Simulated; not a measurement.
`FC(F)(F)C[O][GaH2]` + `[OH][GeH3]` → `FC(F)(F)[O][GeH3]` + `C[O][GaH2]`  (substitution at a C–C bond)

Isolated molecules relaxed with PBE0-D4/def2-TZVP; ΔE leaves out vibrations. CCSD(T)/CBS is the MP2 limit (def2-TZVPP, def2-QZVPP) plus CCSD(T) − MP2 in def2-TZVPP, frozen cores. DFT in def2-TZVPP. For Ga, Ge outer-core shells are correlated without core-valence functions, which leaves a few kJ/mol of doubt a bond. Scalar relativity is left out up to krypton. Each species was taken in one conformer, which may not be the lowest.

```csv
level,ΔE (kcal/mol),difference from CCSD(T)/CBS
PBE-D4,0.7,-1.5
r2SCAN0-D4,0.1,-2.1
ωB97M-V,0.7,-1.5
revPBE,0.1,-2.1
BLYP,-0.2,-2.4
PBE0,0.3,-1.9
SCS-MP2/def2-TZVPP,1.2,-1.0
CCSD/def2-TZVPP,1.1,-1.1
HF/def2-QZVPP,-1.3,-3.5
CCSD/CBS(def2),2.1,-0.1
CCSD(T)/CBS,2.2,0
```

Largest T1 diagnostic among the species: 0.015.

In def2-TZVPP, CCSD(T) changes the Hartree–Fock value by +2.4 kcal/mol (the triples alone add +0.1 kcal/mol) and MP2 changes it by +2.8 kcal/mol. Leaving LDA and LC-ωPBE aside and taking each functional with its dispersion term where it has one, the values, not all of them listed here, spread over 1.2 kcal/mol, from B97M-V to revPBE-D4.

CCSD(T)/CBS has its own doubt, a few kJ/mol and more with outer-core shells, so smaller differences from it don't rank the levels.

Wall times of runs on species here (6 to 11 atoms): revPBE-D4/def2-TZVPP single point (4 runs), 0.35 to 3.3 s each; PBE0-D4/def2-TZVP vibrational analysis (4 runs), 11 s to 4.6 min each. They ran on 2 to 4 threads of various Arm Neoverse and Intel Xeon processors (where recorded). Some hosts were shared, so the times are rough. The program was a development build.
